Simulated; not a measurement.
Consider the ligand exchange at a B–O bond: `BO[Si](C)(O)O` + `CN[SiH2]F` → `BN(C)[SiH2]F` + `C[Si](O)(O)O`.

Gas-phase electronic energies from the program, PBE0-D4/def2-TZVP geometries. CCSD(T)/CBS adds triple-zeta CCSD(T) − MP2 to the extrapolated MP2 energy (def2 sets, frozen cores). Functionals use def2-TZVPP. B3LYP here is the variant with VWN-RPA as its local correlation; programs differ in this. One conformer a species, not always the lowest.

```
             level  ΔE (kJ/mol)
            PBE-D4         -3.4
           ωB97X-V          2.3
             B3LYP          5.5
     HF/def2-TZVPP         15.8
SCS-MP2/def2-QZVPP          0.4
      HF/CBS(def2)         17.2
     MP2/CBS(def2)         -3.8
    CCSD/CBS(def2)          0.7
```

What does CCSD(T)/CBS give? (Estimate.)

The program gave: -1.9 kJ/mol. The listed levels differ from it by -1.5, 4.2, 7.4, 17.7, 2.3, 19.1, -1.9, 2.6 kJ/mol.

Largest T1 diagnostic among the species: 0.012.

In def2-TZVPP, CCSD(T) changes the Hartree–Fock value by −17.9 kJ/mol (the triples alone add −2.6 kJ/mol) and MP2 changes it by −19.9 kJ/mol.

CCSD(T)/CBS has its own doubt, a few kJ/mol and more with outer-core shells, so smaller differences from it don't rank the levels.

Wall times of runs on species here: PBE0-D4/def2-TZVP vibrational analysis (2 runs), 68 s to 3.2 min each. They ran on 2 to 4 threads of AMD EPYC 7R13 (where recorded). Some shared hosts; development build.
